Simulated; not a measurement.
# A barrier at the coupled-cluster level

Start structure (AlSiH₄ClF₂, singlet), relaxed at PBE0-D4/def2-TZVP:

```
9
angstrom
Al -0.5318 -1.5001 -0.1109
Cl -1.3253 -0.6902 -1.9226
F 0.7231 -2.5570 -0.3029
F -1.6471 -1.8362 1.0602
H -0.0881 1.2413 -0.8779
Si 0.5871 0.6515 0.6953
H 0.2783 1.9002 -0.6009
H 1.9990 1.0828 0.4878
H 0.0048 1.7076 1.5716
```

The step: AlSiH₂ClF₂ ([F][Al]([F])([SiH2])[Cl]) + H₂ → AlSiH₄ClF₂ ([F][Al]([F])([SiH3])[ClH]); bonds formed: Cl2–H5, Si6–H7; bonds broken: H5–Si6, H5–H7; bonds weakened to dative contacts: Al1–Cl2. Program: an electronic-structure code. Basis: def2-TZVPP and def2-QZVPP. Cores are frozen in the correlated methods. Extrapolation: Hartree–Fock as exp(−7.88 √X), correlation as X^−2.97. Energies below are by CCSD(T) at an estimated basis limit (MP2 extrapolated from triple and quadruple zeta, plus CCSD(T) − MP2 in triple zeta).

Question: What are the electronic barrier and the energy of the step, from the start structure to the end structure? (An estimate is asked for; the value comes from the calculation.)

Answer: Computed: Barrier 0.318 eV; step energy -0.107 eV (downhill); reverse barrier, their difference, 0.425 eV. Barrier and step energy count from the start structure, the reverse barrier from the end structure.

The saddle point: One imaginary mode of 507i cm⁻¹.
```json
{"pair": "Cl2–H5", "start (Å)": "2.52", "saddle (Å)": "1.65", "end (Å)": "1.29"}
{"pair": "Si6–H7", "start (Å)": "1.83", "saddle (Å)": "1.64", "end (Å)": "1.50"}
{"pair": "Al1–Cl2", "start (Å)": "2.14", "saddle (Å)": "2.28", "end (Å)": "2.61"}
{"pair": "H5–Si6", "start (Å)": "1.81", "saddle (Å)": "2.02", "end (Å)": "3.10"}
{"pair": "H5–H7", "start (Å)": "0.80", "saddle (Å)": "0.97", "end (Å)": "2.29"}
```

Zero-point energy (harmonic, PBE0-D4): ZPE is 1.050 eV at the start and 1.005 eV at the saddle, so the barrier goes from 0.318 to 0.274 eV.

T1 diagnostic: at most 0.013. The end structure is not quite a true minimum (one mode of 42i cm⁻¹).

Labels in which every atom is bracketed show which atoms are joined, not bond orders.

For scale, one of the runs: CCSD(T)/def2-TZVPP, 244 basis functions, launched by `dft run in.yaml --threads 4 --pin off --events-out ev --progress --plain --max-ram 9574MiB`. The run took 32 s on 4 CPU threads of an Intel Xeon 6975P-C (shared host), with 5 GiB of host memory at its peak.
